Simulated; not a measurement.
Effect of the nuclear size on neutral astatine, [Hg] 6p5. All-electron calculation, Dirac Kohn-Sham, PBE, spin-unpolarised, spherical densities, finite nucleus; open shells are shared between the two j in proportion to 2j + 1; Fermi nuclear charge, rms radius 5.5391 fm. Program: a radial shooting solver on a logarithmic mesh with Libxc functionals. The rms radius is varied about that value; shifts are against it.

rms radius (fm),total energy shift (eV),density at nucleus (e/bohr^3),1s1/2 shift (meV),2s1/2 shift (meV),5s1/2 shift (meV),6s1/2 shift (meV),6p1/2 shift (meV),6p3/2 shift (meV)
4.5199,-59.8,3.856e+06,-23600,-3700,-48.8,-6.88,0.257,0.534
5.0627,-28.8,3.655e+06,-11400,-1780,-23.5,-3.31,0.124,0.257
5.5391,0,3.503e+06,0.000,0.000,0.000,0.000,0.000,0.000
6.0542,32.6,3.36e+06,12900,2020,26.6,3.75,-0.140,-0.292
6.1429,38.4,3.337e+06,15200,2380,31.3,4.42,-0.164,-0.343

Slopes of the eigenvalues against <r^2> in GHz/fm^2, as finite differences over the two radii next to the reference (eigenvalue slopes, not the field-shift constants of lines): 1s1/2 532000, 2s1/2 83400, 5s1/2 1100, 6s1/2 155, 6p1/2 -5.78, 6p3/2 -12.0.

Time and hardware: 5 timed runs behind this needed 0.39 s of wall time each, on one thread (processor not recorded).
